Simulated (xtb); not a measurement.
Relaxation of [Al(OH)3]+ (intended: bonds 3 Al–O, 3 H–O; flat 2D drawing taken as the geometry). Method: GFN2-xTB as run in xtb.

```bash
xtb start.xyz --gfn 2 --chrg 1 --uhf 1 --ohess vtight --cycles 600 --iterations 500
```

```xyz
7

Al     0.172201    -0.146766     0.062256
O      0.725829    -1.397140     1.002038
H      0.153431    -1.799091     1.640451
O      1.175125     0.557479    -1.056305
H      0.858729     1.271933    -1.593264
O     -1.384346     0.399291     0.241102
H     -1.700874     1.114277    -0.296303
```

Output:

```
   -------------------------------------------------
          |                Calculation Setup                |
           -------------------------------------------------

          program call               : xtb start.xyz --gfn 2 --chrg 1 --uhf 1 --ohess vtight --cycles 600 --iterations 500
          coordinate file            : start.xyz


           -------------------------------------------------
          |                 G F N 2 - x T B                 |
           -------------------------------------------------

        Reference                      10.1021/acs.jctc.8b01176
      * Hamiltonian:
        H0-scaling (s, p, d)           1.850000    2.230000    2.230000
        zeta-weighting                 0.500000
      * Dispersion:
        s8                             2.700000
        a1                             0.520000
        a2                             5.000000
        s9                             5.000000
      * Repulsion:
        kExp                           1.500000    1.000000
        rExp                           1.000000
      * Coulomb:
        alpha                          2.000000
        third order                    shell-resolved
        anisotropic                    true
        a3                             3.000000
        a5                             4.000000
        cn-shift                       1.200000
        cn-exp                         4.000000
        max-rad                        5.000000


          ...................................................
          :                      SETUP                      :
          :.................................................:
          :  # basis functions                  25          :
          :  # atomic orbitals                  24          :
          :  # shells                           12          :
          :  # electrons                        23          :
          :  max. iterations                   500          :
          :  Hamiltonian                  GFN2-xTB          :
          :  restarted?                      false          :
          :  GBSA solvation                  false          :
          :  PC potential                    false          :
          :  electronic temp.          300.0000000     K    :
          :  accuracy                    1.0000000          :
          :  -> integral cutoff          0.2500000E+02      :
          :  -> integral neglect         0.1000000E-07      :
          :  -> SCF convergence          0.1000000E-05 Eh   :
          :  -> wf. convergence          0.1000000E-03 e    :
          :  Broyden damping             0.4000000          :
          :  net charge                          1          :
          :  unpaired electrons                  1          :
          ...................................................

 iter      E             dE          RMSdq      gap      omega  full diag
   1    -14.4241498 -0.144241E+02  0.140E+01    6.60       0.0  T
   2    -14.3081393  0.116011E+00  0.768E+00    5.86       1.0  T
   3    -14.2834199  0.247194E-01  0.972E+00    4.66       1.0  T
   4    -14.3754232 -0.920033E-01  0.539E+00    4.97       1.0  T
   5    -14.4380468 -0.626237E-01  0.252E+00    5.67       1.0  T
   6    -14.4469723 -0.892546E-02  0.203E+00    5.99       1.0  T
   7    -14.4551192 -0.814694E-02  0.174E+00    6.10       1.0  T
   8    -14.3659774  0.891418E-01  0.345E+00    6.01       1.0  T
   9    -14.4788275 -0.112850E+00  0.403E-01    6.31       1.0  T
  10    -14.4543547  0.244728E-01  0.162E+00    6.20       1.0  T
  11    -14.4580112 -0.365649E-02  0.148E+00    6.28       1.0  T
  12    -14.4787199 -0.207087E-01  0.442E-01    6.27       1.0  T
  13    -14.4707122  0.800773E-02  0.986E-01    6.28       1.0  T
  14    -14.4622884  0.842379E-02  0.134E+00    6.28       1.0  T
  15    -14.4604777  0.181070E-02  0.140E+00    6.28       1.0  T
  16    -14.4645980 -0.412035E-02  0.125E+00    6.28       1.0  T
  17    -14.4625190  0.207907E-02  0.133E+00    6.28       1.0  T
  18    -14.4727066 -0.101876E-01  0.880E-01    6.28       1.0  T
  19    -14.4691928  0.351381E-02  0.105E+00    6.29       1.0  T
  20    -14.4732021 -0.400933E-02  0.844E-01    6.29       1.0  T
  21    -14.4767005 -0.349836E-02  0.622E-01    6.28       1.0  T
  22    -14.4771044 -0.403887E-03  0.593E-01    6.28       1.0  T
  23    -14.4797898 -0.268545E-02  0.374E-01    6.27       1.0  T
  24    -14.4796821  0.107758E-03  0.344E-01    6.28       1.0  T
  25    -14.4797449 -0.628106E-04  0.267E-01    6.27       1.0  T
  26    -14.4764871  0.325777E-02  0.587E-01    6.28       1.0  T
  27    -14.4748947  0.159242E-02  0.741E-01    6.27       1.0  T
  28    -14.4748576  0.370341E-04  0.743E-01    6.27       1.0  T
  29    -14.4793563 -0.449861E-02  0.243E-01    6.27       1.0  T
  30    -14.4798347 -0.478425E-03  0.840E-02    6.27       1.0  T
  31    -14.4798904 -0.556981E-04  0.300E-02    6.27       1.3  T
[...]
 Mol. C8AA /au·bohr⁸  :      28463.658268
 Mol. α(0) /au        :         45.467930


Wiberg/Mayer (AO) data.
largest (>0.10) Wiberg bond orders for each atom

 ---------------------------------------------------------------------------
     #   Z sym  total        # sym  WBO       # sym  WBO       # sym  WBO
 ---------------------------------------------------------------------------
     1  13 Al   3.966 --     2 O    1.299     4 O    1.299     6 O    1.298
     2   8 O    2.501 --     1 Al   1.299     3 H    0.795     6 O    0.199
                             4 O    0.199
     3   1 H    0.828 --     2 O    0.795
     4   8 O    2.501 --     1 Al   1.299     5 H    0.795     6 O    0.199
                             2 O    0.199
     5   1 H    0.828 --     4 O    0.795
     6   8 O    2.501 --     1 Al   1.298     7 H    0.795     4 O    0.199
                             2 O    0.199
     7   1 H    0.829 --     6 O    0.795
 ---------------------------------------------------------------------------

Topologies differ in total number of bonds
Writing topology from bond orders to xtbtopo.mol

molecular dipole:
                 x           y           z       tot (Debye)
 q only:       -0.000      -0.000       0.001
   full:       -0.001      -0.001       0.001       0.003
molecular quadrupole (traceless):
                xx          xy          yy          xz          yz          zz
 q only:        4.030      -3.425      -1.625      -3.622      -7.667      -2.405
  q+dip:        4.723      -4.013      -1.905      -4.245      -8.985      -2.818
   full:        3.562      -3.025      -1.437      -3.203      -6.774      -2.125

           -------------------------------------------------
          |                Geometry Summary                 |
           -------------------------------------------------

      molecular mass/u    :       78.0035755
   center of mass at/Å    :        0.0002888       0.0000310      -0.0001363
  moments of inertia/u·Å² :        0.7516167E+02   0.7522741E+02   0.1503891E+03
rotational constants/cm⁻¹ :        0.2242849E+00   0.2240890E+00   0.1120935E+00

 * 6 selected distances

     #   Z          #   Z                                           value/Å
     1  13 Al       2   8 O                                       1.6451089
     2   8 O        3   1 H                                       0.9574436
     1  13 Al       4   8 O                                       1.6450932
     4   8 O        5   1 H                                       0.9574450
     1  13 Al       6   8 O                                       1.6452363 (max)
     6   8 O        7   1 H                                       0.9574192 (min)

 * 2 distinct bonds (by element types)

   Z      Z             #   av. dist./Å        max./Å        min./Å
   1 H    8 O           3     0.9574359     0.9574450     0.9574192
   8 O   13 Al          3     1.6451461     1.6452363     1.6450932

           -------------------------------------------------
          |               Frequency Printout                |
           -------------------------------------------------
Refinement of some symmetry elements was terminated before convergence was reached.
Some symmetry elements may remain unidentified.
Molecule has the following symmetry elements: (C3) 3*(C2) (S3) 4*(sigma)
It seems to be the D3h point group
 projected vibrational frequencies (cm⁻¹)
eigval :       -0.00    -0.00    -0.00     0.00     0.00     0.00
eigval :      171.51   172.05   282.08   360.43   360.64   381.58
eigval :      382.64   392.15   516.19   694.81   880.39   880.91
eigval :     3572.47  3572.73  3597.85
 reduced masses (amu)
   1: 14.88   2: 15.81   3: 18.35   4: 18.87   5: 16.13   6: 15.48   7: 16.13   8: 16.15
   9: 22.96  10:  3.05  11:  3.05  12:  3.07  13:  3.04  14:  1.81  15:  3.05  16: 15.06
  17: 20.62  18: 20.62  19:  1.97  20:  1.97  21:  1.95
 IR intensities (km·mol⁻¹)
   1:  2.20   2:  4.33   3: 10.23   4: 11.58   5:  4.80   6:  3.56   7:  1.83   8:  1.14
   9: 48.46  10:  0.23  11:  0.09  12:310.96  13:290.54  14:595.91  15:  0.03  16:  0.00
  17:  2.24  18:  2.33  19:910.29  20:911.28  21:  0.11
 Raman intensities (Ä⁴*amu⁻¹)
   1:  0.00   2:  0.00   3:  0.00   4:  0.00   5:  0.00   6:  0.00   7:  0.00   8:  0.00
   9:  0.00  10:  0.00  11:  0.00  12:  0.00  13:  0.00  14:  0.00  15:  0.00  16:  0.00
  17:  0.00  18:  0.00  19:  0.00  20:  0.00  21:  0.00
 output can be read by thermo (or use thermo option).
 writing <g98.out> molden fake output.
 recommended (thermochemical) frequency scaling factor: 1.0
           -------------------------------------------------
          |             Thermodynamic Functions             |
           -------------------------------------------------

d3h symmetry found (for desy threshold:  0.10E+00) used in thermo

          ...................................................
          :                      SETUP                      :
          :.................................................:
          :  # frequencies                          15      :
          :  # imaginary freq.                       0      :
          :  linear?                             false      :
          :  only rotor calc.                    false      :
          :  symmetry                              d3h      :
          :  rotational number                       6      :
          :  scaling factor                  1.0000000      :
          :  rotor cutoff                   50.0000000 cm⁻¹ :
          :  imag. cutoff                  -20.0000000 cm⁻¹ :
          :.................................................:

    mode    ω/cm⁻¹     T·S(HO)/kcal·mol⁻¹    T·S(FR)/kcal·mol⁻¹   T·S(vib)
   ------------------------------------------------------------------------
       1    171.51    -0.72117 ( 99.28%)    -0.69110 (  0.72%)    -0.72095
       2    172.05    -0.71942 ( 99.29%)    -0.69017 (  0.71%)    -0.71921
       3    282.08    -0.45349 ( 99.90%)    -0.54382 (  0.10%)    -0.45358
   ------------------------------------------------------------------------

   temp. (K)  partition function   enthalpy   heat capacity  entropy
                                   cal/mol     cal/K/mol   cal/K/mol   J/K/mol
 298.15  VIB   12.0                 2365.734     16.166     12.879
         ROT  0.117E+05              888.752      2.981     21.603
         INT  0.141E+06             3254.487     19.147     34.482
         TR   0.667E+27             1481.254      4.968     38.960
         TOT                        4735.7405    24.1147    73.4417   307.2800

       T/K    H(0)-H(T)+PV         H(T)/Eh          T*S/Eh         G(T)/Eh
   ------------------------------------------------------------------------
    298.15    0.754688E-02    0.444952E-01    0.348945E-01    0.960071E-02
   ------------------------------------------------------------------------

         :::::::::::::::::::::::::::::::::::::::::::::::::::::
         ::                  THERMODYNAMIC                  ::
         :::::::::::::::::::::::::::::::::::::::::::::::::::::
         :: total free energy         -14.400808693432 Eh   ::
         ::.................................................::
         :: total energy              -14.410409400325 Eh   ::
         :: zero point energy           0.036948331694 Eh   ::
         :: G(RRHO) w/o ZPVE           -0.027347624800 Eh   ::
         :: G(RRHO) contrib.            0.009600706894 Eh   ::
         :::::::::::::::::::::::::::::::::::::::::::::::::::::

optimized geometry written to: xtbopt.xyz


           -------------------------------------------------
          | TOTAL ENERGY              -14.410409400325 Eh   |
          | TOTAL ENTHALPY            -14.365914185790 Eh   |
          | TOTAL FREE ENERGY         -14.400808693432 Eh   |
          | GRADIENT NORM               0.000102557116 Eh/α |
          | HOMO-LUMO GAP               5.346864433214 eV   |
           -------------------------------------------------
```

Outcome: the intended bonds are there; minimum. This xTB method has no spin polarisation; the multiplicity only sets the occupations. Bonds are judged by distance (1.2 times the sum of covalent radii, 1.32 for bridging hydrogen, 1.5 where pieces are held stiffly; atoms across a flat four-ring of two O, N, S or halogen bridges, and doubly bridged s-block atoms, are not joined).
